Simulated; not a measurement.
Cost and difference from CCSD(T) for BH2(OH) (multiplicity 1, 80 basis functions): one start relaxed (with any descent from a saddle) and its vibrations computed at each level with the program in def2-TZVP; correlated levels with the program's default frozen cores. Costs are ratios of processor time on one shared machine, given to one figure, and levels within a factor of 2 count as equal; they include the program's searches for a lower electronic state, finite-difference vibrations and, for the cheapest levels, a share of start-up time. The cheapest run took about 20 core-seconds; the ratios of the correlated levels grow steeply with the size of the molecule.

End geometry at CCSD(T) (restricted):

```xyz
5

B      0.2758     0.3018     0.1131
H      1.4172     0.4345     0.4394
H     -0.4870     1.2239     0.0234
O     -0.1383    -0.9623    -0.1597
H     -1.0677    -0.9979    -0.4162
```
Charge 0, spin multiplicity 1.

```json
[
 {"level": "HF", "relative cost": "1", "geometry steps": "16", "largest bond-length difference (Å)": "0.023", "mean absolute wavenumber difference, modes matched by rank (cm⁻¹)": "87"},
 {"level": "CAM-B3LYP", "relative cost": "2", "geometry steps": "16", "largest bond-length difference (Å)": "0.012", "mean absolute wavenumber difference, modes matched by rank (cm⁻¹)": "10"},
 {"level": "MP2", "relative cost": "3", "geometry steps": "15", "largest bond-length difference (Å)": "0.004", "mean absolute wavenumber difference, modes matched by rank (cm⁻¹)": "15"},
 {"level": "CCSD(T)", "relative cost": "20", "geometry steps": "15", "largest bond-length difference (Å)": "zero by definition", "mean absolute wavenumber difference, modes matched by rank (cm⁻¹)": "zero by definition"}
]
```

CCSD(T) costs about 20 times the cheapest level here. Below it, the mean wavenumber difference runs from 10 cm⁻¹ (CAM-B3LYP) to 87 cm⁻¹ (HF).

CCSD(T) is a level with limits of its own, so these are differences from it and not errors.
